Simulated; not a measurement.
Values are calculated unless marked as measured or tabulated.
Th II, configuration [Rn] 7s2 7d1 (not the ground configuration).

Code: a radial shooting solver on a logarithmic mesh with Libxc functionals. Model: scalar-relativistic Kohn-Sham, BLYP, spin-polarised, spherical densities, finite nucleus; open shells are filled with parallel spins first (spin-orbit coupling, left out, can overturn this in heavy ions); Fermi nuclear charge, rms radius 5.7848 fm.

Energy parts (eV):
| part | energy |
|---|---|
| total | -719310.31 |
| kinetic | 837540.22 |
| electron-nucleus | -1812070.49 |
| Hartree | 267574.55 |
| exchange-correlation | -12354.59 |

Orbitals (lengths in bohr, moments of r in powers of bohr; r(90%) holds 90 % of the orbital's charge):
| orbital | occ. | eigenvalue (eV) | <r^4> | r(90%) | <1/r> | <r> |
|---|---|---|---|---|---|---|
| 1s down | 1 | -109931.4 | 2.202e-07 | 0.0261 | 117.9 | 0.01410 |
| 1s up | 1 | -109931.4 | 2.202e-07 | 0.0261 | 117.9 | 0.01410 |
| 2s up | 1 | -20397.86 | 0.00003047 | 0.0924 | 27.78 | 0.05923 |
| 2s down | 1 | -20397.86 | 0.00003047 | 0.0924 | 27.78 | 0.05923 |
| 2p up | 3 | -17085.20 | 0.00002714 | 0.0897 | 23.49 | 0.05486 |
| 2p down | 3 | -17085.20 | 0.00002714 | 0.0897 | 23.49 | 0.05486 |
| 3s up | 1 | -5121.566 | 0.001077 | 0.224 | 10.26 | 0.1528 |
| 3s down | 1 | -5121.565 | 0.001077 | 0.224 | 10.26 | 0.1528 |
| 3p up | 3 | -4196.092 | 0.001264 | 0.234 | 9.045 | 0.1565 |
| 3p down | 3 | -4196.091 | 0.001264 | 0.234 | 9.045 | 0.1565 |
| 3d up | 5 | -3362.735 | 0.0009739 | 0.220 | 8.414 | 0.1422 |
| 3d down | 5 | -3362.733 | 0.0009739 | 0.220 | 8.414 | 0.1422 |
| 4s up | 1 | -1296.342 | 0.02209 | 0.475 | 4.469 | 0.3318 |
| 4s down | 1 | -1296.340 | 0.02209 | 0.475 | 4.469 | 0.3318 |
| 4p up | 3 | -993.5708 | 0.03039 | 0.515 | 3.953 | 0.3565 |
| 4p down | 3 | -993.5686 | 0.03039 | 0.515 | 3.953 | 0.3565 |
| 4d up | 5 | -678.6320 | 0.03862 | 0.549 | 3.570 | 0.3707 |
| 4d down | 5 | -678.6294 | 0.03862 | 0.549 | 3.570 | 0.3707 |
| 4f up | 7 | -341.4168 | 0.04684 | 0.576 | 3.221 | 0.3702 |
| 4f down | 7 | -341.4140 | 0.04684 | 0.576 | 3.221 | 0.3702 |
| 5s up | 1 | -294.8578 | 0.4146 | 0.985 | 1.995 | 0.6974 |
| 5s down | 1 | -294.8498 | 0.4146 | 0.985 | 1.995 | 0.6974 |
| 5p up | 3 | -202.4854 | 0.6829 | 1.12 | 1.725 | 0.7847 |
| 5p down | 3 | -202.4780 | 0.6829 | 1.12 | 1.725 | 0.7847 |
| 5d up | 5 | -102.8016 | 1.452 | 1.35 | 1.421 | 0.9286 |
| 5d down | 5 | -102.7944 | 1.452 | 1.35 | 1.421 | 0.9286 |
| 6s up | 1 | -57.5881 | 9.545 | 2.16 | 0.8618 | 1.525 |
| 6s down | 1 | -57.5581 | 9.539 | 2.16 | 0.8620 | 1.525 |
| 6p up | 3 | -34.6709 | 21.11 | 2.64 | 0.7004 | 1.843 |
| 6p down | 3 | -34.6297 | 21.12 | 2.64 | 0.7005 | 1.843 |
| 6d up | 0 | -12.7596 | 108.2 | 3.98 | 0.4726 | 2.692 |
| 6d down | 0 | -12.7210 | 106.7 | 3.97 | 0.4728 | 2.688 |
| 7s up | 1 | -12.5648 | 278.9 | 5.03 | 0.3584 | 3.538 |
| 7s down | 1 | -12.5196 | 270.4 | 4.99 | 0.3601 | 3.519 |
| 7p up | 0 | -7.7946 | 785.2 | 6.54 | 0.2754 | 4.565 |
| 7p down | 0 | -7.6567 | 727.2 | 6.40 | 0.2804 | 4.488 |
| 7d up | 1 | -3.6067 | 4628 | 10.2 | 0.1762 | 7.138 |

The highest occupied level is 7d up at -3.607 eV. The configuration is held as typed, so some empty levels lie below it. Spin moment in Bohr magnetons: 1. Summed over all electrons, <r^2> = 133.1 bohr^2, which gives a Langevin (diamagnetic) susceptibility term of -105 x 10^-6 cm^3/mol. The spin density at the nucleus is -2.915 e/bohr^3 (1s -0.012, 2s -0.052, 3s 0.001, 4s 0.044, 5s -0.003, 6s -0.885, 7s -2.008). The electron density at the nucleus is 5.731e+06 e/bohr^3 (large components only). The density falls to 0.001 e/bohr^3 at r = 5.20 bohr.

The run behind this took 0.47 s (wall time) on one thread (processor not recorded).
